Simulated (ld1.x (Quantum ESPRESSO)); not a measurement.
Results of a calculation; reference values are marked as such.
# Pseudopotentials across the periodic table

Generated with ld1.x 7.5 (TM, RRKJ, ultrasoft, PAW), atompaw 4.2 or ONCVPSP 4.0.1. The cutoff is in Ry: for ld1.x and atompaw files where the sum of valence levels is converged to 10 mRy in a Bessel basis, for ONCV files where the hardest occupied wave has 1 mHa per electron of residual kinetic energy. The error is the largest all-electron minus pseudo excitation energy over each file’s own test configurations (ionisations up to +4, promotions, holes and added fractions of an electron), all of which were solved. The labels leave out finer settings (local radius, basis sizes, second energies), which also bear on the numbers. Spin-polarised tests are not counted. The rows are a selection from randomly drawn settings: files with unsolved tests, undetermined cutoffs or missed reference levels are left out.

```csv
element,potential,cutoff (Ry),largest error (meV),bound ghosts
H,"ultrasoft, PBEsol, non-relativistic, rc 1.40/1.45 (sp), local smoothed, core correction no, reference 1s0.75",12,+0.3,none
Ag,"TM semilocal, LDA (PZ), scalar-relativistic, rc 1.80/2.95/1.30 (spd), local d, core correction no, reference 4d10 5s1 5p0",80,-88,none
Cd,"TM, LDA (PZ), scalar-relativistic, rc 1.90/2.80/1.55 (spd), local s, core correction yes, reference 4d10 5s0.5 5p0",80,-1073,none
Sb,"TM, LDA (PZ), scalar-relativistic, rc 1.60/2.35/1.15 (spd), local s, core correction yes, reference 4d10 5s2 5p3",110,-400,none
Ta,"TM, PBE, scalar-relativistic, rc 2.75/3.50/2.60 (spd), local smoothed, core correction no, reference 5d3 6s1.5 6p0.5",25,+96,none
Po,"RRKJ, revPBE, scalar-relativistic, rc 1.50/2.00/1.00 (spd), local s, core correction no, reference 5d10 6s2 6p3",180,-18,none
```

(1) Fill in the row for Ta: TM semilocal, LDA (PZ), scalar-relativistic, rc 2.50/2.60/2.25 (spd), local p, core correction yes, reference 5d3 6s1.75 6p0.25.

(2) Fill in the row for At: TM semilocal, LDA (PZ), scalar-relativistic, rc 1.55/2.10/2.30 (spd), local d, core correction no, reference 6s2 6p5.

Results:

(1) cutoff 25 Ry, largest error -87 meV, bound ghosts: none.

(2) cutoff 50 Ry, largest error +156 meV, bound ghosts: none.

Cost: 8 timed runs behind this needed 0.45 to 3.4 s of wall time each (median 2.5 s), on one thread (processor not recorded).
